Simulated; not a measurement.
A set of 12 reactions (hydrolysis), with CCSD(T)/CBS values in kJ/mol:

| reaction | ΔE |
| --- | --- |
| `[OH][Sc]([F])[F]` + H₂O → `[OH][Sc]([OH])[F]` + H–F | 48.1 |
| `COCOC=O` + H₂O → `O=COCO` + CH₃OH | 5.0 |
| `CO[SiH2][SiH](O)F` + H₂O → `O[SiH2][SiH](O)F` + CH₃OH | 3.8 |
| `N=C(Cl)C=S` + H₂O → `N=C(O)Cl` + `C=S` | 15.4 |
| `OCC(O)O` + H₂O → `OC(O)O` + CH₃OH | 34.0 |
| `N[SiH2]N[SiH2]Cl` + H₂O → `N[SiH2]N[SiH2]O` + HCl | 6.9 |
| `[OH][Ga]([OH])[SH]` + H₂O → `[OH][Ga]([OH])[OH]` + H₂S | 35.9 |
| `C[Si](C)(C)C` + H₂O → `C[Si](C)(C)O` + CH₄ | -104.4 |
| `[AlH2][SiH2]BC[SiH3]` + H₂O → `O[SiH2][AlH2]` + `BC[SiH3]` | -70.5 |
| `CS[SiH](N)Cl` + H₂O → `CS[SiH](N)O` + HCl | 4.1 |
| `CC(O)(F)F` + H₂O → `CC(O)(O)F` + H–F | 4.1 |
| `C[O][Sb]([F])[F]` + H₂O → `[OH][Sb]([F])[F]` + CH₃OH | 7.8 |

Program: an electronic-structure code. Geometries: PBE0-D4/def2-TZVP. ΔE: electronic, gas phase. CCSD(T)/CBS is the MP2 limit (def2-TZVPP, def2-QZVPP) plus CCSD(T) − MP2 in def2-TZVPP, frozen cores. This one scheme is used for every species. DFT in def2-TZVPP. Elements past krypton have def2 core potentials. For Ga, Sb, Sc outer-core shells are correlated without core-valence functions, which leaves a few kJ/mol of doubt a bond. Scalar relativity is left out up to krypton. Each species was taken in one conformer, which may not be the lowest.

Q: Give the mean, mean absolute and largest difference (level minus CCSD(T)/CBS, kJ/mol) for: PBE-D4, r2SCAN-D4, PBE0-D4, ωB97X-V, PBE, r2SCAN, SCS-MP2/def2-TZVPP, CCSD/def2-TZVPP, HF/def2-QZVPP, MP2/def2-QZVPP, SCS-MP2/def2-QZVPP, HF/CBS(def2), MP2/CBS(def2), CCSD/CBS(def2). (An estimate is asked.)

A: Computed: 
```tsv
level	mean	mean absolute	largest
PBE-D4	1.6	7.0	20.5
r2SCAN-D4	-2.1	5.8	-14.0
PBE0-D4	0.6	6.2	12.9
ωB97X-V	-3.8	6.4	-17.3
PBE	-1.1	7.2	-14.3
r2SCAN	-2.9	6.4	-15.4
SCS-MP2/def2-TZVPP	-4.2	4.8	-14.7
CCSD/def2-TZVPP	-4.3	5.2	-9.5
HF/def2-QZVPP	-12.2	15.9	-42.9
MP2/def2-QZVPP	0.3	2.2	6.0
SCS-MP2/def2-QZVPP	-2.7	3.1	-14.6
HF/CBS(def2)	-12.2	15.9	-43.0
MP2/CBS(def2)	1.4	3.2	8.0
CCSD/CBS(def2)	-1.6	1.9	-6.3
```

The largest T1 diagnostic in the set is 0.017, for `[OH][Sc]([F])[F]` (customary mark 0.02).

CCSD(T)/CBS is a level of theory with its own doubt, and the functionals carry their triple-zeta basis error, so these figures describe this set and don't rank the functionals.

Wall times of runs on species here (2 to 17 atoms): PBE-D4/def2-TZVPP single point (32 runs), 0.2 to 8 s each on 2 to 4 threads, plus one NVIDIA H100 GPU for 2 of the runs; wB97X-V/def2-TZVPP single point (32 runs), 0.4 to 19 s each on 2 to 4 threads, plus one NVIDIA H100 GPU for 2 of the runs; MP2/def2-QZVPP single point (23 runs), 5 to 44 s each on 2 to 4 threads, plus one NVIDIA H100 GPU for 3 of the runs; PBE0-D4/def2-TZVP vibrational analysis (23 runs), 0.8 s to 4.2 min each on 2 to 4 threads, plus one NVIDIA H100 GPU for one of the runs. They ran on various AMD EPYC, Arm Neoverse and Intel Xeon processors (where recorded). Some hosts and some GPUs were shared, so the times are rough. The program was a development build.
